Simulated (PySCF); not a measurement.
## EPR parameters of [C5H9NO2]+

Species: C5H9NO2 (charge +1 and doublet state).
Cartesian coordinates in Å at the GFN2-xTB level; atoms count from 1:
```xyz
17
C5H9NO2 angstrom
N      2.286    0.186   -1.081
C      1.232   -0.538   -0.725
O      0.858   -1.554   -1.260
C      0.418   -0.001    0.490
C     -0.758   -0.963    0.778
C     -1.969   -0.249    0.185
O     -1.589    1.029   -0.204
C     -0.285    1.311    0.159
H      2.617    0.975   -0.551
H      2.870   -0.151   -1.835
H      1.109    0.091    1.328
H     -0.881   -1.155    1.842
H     -0.578   -1.917    0.272
H     -2.385   -0.757   -0.702
H     -2.820   -0.168    0.882
H     -0.304    1.964    1.053
H      0.172    1.909   -0.641
```

The hyperfine couplings belong to this conformer and change with its torsions.

The species is `NC(=[O+])[C@@H]1CCOC1` [radical] (charge +1).

Level of theory: UKS B3LYP, pcH-1 on C H N O, non-relativistic, mean-field spin-orbit, GIAO in PySCF 2.14.0. Isolated species at its GFN2-xTB geometry (one conformer only). The geometry wasn't refined by DFT: couplings that depend on bond lengths, twists or pyramidal angles can differ widely from those at the functional's own minimum, by a factor of two or more for some ions and for spin on atoms past the first row. Stability of the SCF solution: not tested.

```json
{"g1, g2, g3": "2.00259, 2.00695, 2.01008", "g_iso": "2.00654", "Form of g": "rhombic: the two nearest values differ by 42 % of g3 − g1", "⟨S²⟩": "0.7545 (exact 0.7500)", "HOMO–LUMO gap, α and β orbitals": "8.23, 1.37 eV", "Total energy": "-400.85436 Eh"}
```

Hyperfine couplings atom by atom, in G; T1 to T3 are the principal values of the dipolar part (MHz turned into gauss with g_iso; 10 G = 1 mT):

```
atom  isotope  a_iso     T1    T2    T3  Mulliken spin population
  N1      14N    2.2   -0.7  -0.5   1.1                      0.02
  C2      13C   -5.8   -2.1  -0.1   2.2                     -0.03
  O3      17O   -7.4  -35.7  16.6  19.1                      0.33
  C4      13C   -1.2   -3.1  -2.7   5.9                      0.06
  C5      13C   -1.4   -0.8  -0.6   1.4                      0.01
  C6      13C   -7.8   -2.4  -1.1   3.4                     -0.01
  O7      17O  -12.7  -44.9  22.2  22.7                      0.37
  C8      13C   -9.1   -2.7  -1.3   4.0                     -0.01
  H9       1H    0.7   -0.8  -0.1   0.9                      0.00
 H10       1H   -0.5   -1.1  -0.3   1.4                      0.00
 H11       1H    1.6   -1.7  -0.5   2.1                      0.00
 H12       1H    2.7   -0.9  -0.5   1.3                      0.00
 H13       1H    4.0   -1.6   0.6   1.0                      0.00
 H14       1H   51.3   -1.9  -1.3   3.2                      0.06
 H15       1H   52.1   -2.3  -1.2   3.5                      0.06
 H16       1H   83.7   -2.4  -1.6   3.9                      0.09
 H17       1H   34.4   -2.0  -1.1   3.1                      0.04
```

Largest spin populations (Mulliken): O7 (+0.37), O3 (+0.33), H16 (+0.09) and C4 (+0.06).

O3, the radical centre as drawn in `NC(=[O+])[C@@H]1CCOC1`, holds a spin population of +0.33 out of 1.

Under fast tumbling the dipolar parts average out, and these isotropic splittings remain (the largest six): 1 × 1H (H16, I = 1/2, 2 lines) with 8.37 mT, 1 × 1H (H15, I = 1/2, 2 lines) with 5.21 mT, 1 × 1H (H14, I = 1/2, 2 lines) with 5.13 mT, 1 × 1H (H17, I = 1/2, 2 lines) with 3.44 mT, 1 × 1H (H13, I = 1/2, 2 lines) with 0.40 mT and 1 × 1H (H12, I = 1/2, 2 lines) with 0.27 mT.

H9 and H10 aren't averaged: N1 is flat or nearly so (angle sum 359°), and its turn about the short N1–C2 bond (1.33 Å) is taken as slow.

The 13C coupling of C8 (-25.5 MHz) shows only in satellite lines or after enrichment, since that isotope makes up about 1.07 % of natural carbon.

The 17O coupling of O7 (-35.7 MHz) shows only in satellite lines or after enrichment, since that isotope makes up about 0.038 % of natural oxygen.

The spin density at the nucleus, in bohr⁻³, is negative for C8 (-0.0227), C6 (-0.0196) and C2 (-0.0144), for instance. A restricted open-shell determinant has no negative spin density anywhere; here it arises because α and β orbitals differ (spin polarisation).

Cost: the PySCF run behind this (17 atoms in its input) needed 84 s (wall time) on one thread of Arm Neoverse V2, with a peak memory of 0.96 GiB. The host was shared with other jobs, which can slow a run.
